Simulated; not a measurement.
Results of a calculation; reference values are marked as such.
W I, configuration [Kr] 4d10 4f14 5s2 5p5 5d4 6s2 7s1 (not the ground configuration).

Level of theory: Dirac Kohn-Sham, HCTH/407, spin-unpolarised, spherical densities, finite nucleus; open shells fill j = l - 1/2 first; Fermi nuclear charge, rms radius 5.3658 fm (a radial shooting solver on a logarithmic mesh with Libxc functionals).

Energy parts (eV):
part                       energy
total                  -440042.52
kinetic                 495464.39
electron-nucleus      -1098256.88
Hartree                 171851.71
exchange-correlation     -9101.74

Orbitals (lengths in bohr, moments of r in powers of bohr; <r^-3> diverges for s and p1/2):
orbital,occ.,eigenvalue (eV),<r^-3>,<r>,<r^2>
1s1/2,2,-69364.60,-,0.01836,0.0004635
2s1/2,2,-11982.81,-,0.07696,0.007065
2p1/2,2,-11465.95,-,0.06365,0.005041
2p3/2,4,-10113.39,16330,0.07160,0.006240
3s1/2,2,-2768.349,-,0.2006,0.04612
3p1/2,2,-2537.001,-,0.1905,0.04229
3p3/2,4,-2244.261,3696,0.2052,0.04887
3d3/2,4,-1853.125,640.1,0.1795,0.03785
3d5/2,6,-1789.322,544.3,0.1840,0.03966
4s1/2,2,-578.9883,-,0.4493,0.2281
4p1/2,2,-482.7719,-,0.4542,0.2351
4p3/2,4,-414.8091,858.5,0.4875,0.2704
4d3/2,4,-256.2811,130.4,0.5038,0.2944
4d5/2,6,-243.7240,108.5,0.5152,0.3077
4f5/2,6,-44.7439,19.90,0.5968,0.4450
4f7/2,8,-42.4703,18.96,0.6060,0.4595
5s1/2,2,-87.7589,-,1.060,1.262
5p1/2,2,-58.8730,-,1.162,1.529
5p3/2,3,-48.6877,126.5,1.261,1.802
5d3/2,4,-11.4570,9.794,1.802,3.839
5d5/2,0,-10.5438,7.906,1.864,4.115
6s1/2,2,-9.8488,-,2.881,9.407
6p1/2,0,-4.8145,-,3.715,15.89
6p3/2,0,-4.0093,9.746,4.111,19.45
6d3/2,0,-0.5830,0.1681,10.11,116.8
6d5/2,0,-0.5671,0.1424,10.28,120.4
7s1/2,1,-1.5244,-,8.380,79.50

The highest occupied level is 7s1/2 at -1.524 eV. The configuration is held as typed, so some empty levels lie below it. The density falls to 0.001 e/bohr^3 at r = 4.53 bohr.

The calculation behind this needed 0.25 s of wall time on one thread (processor not recorded).
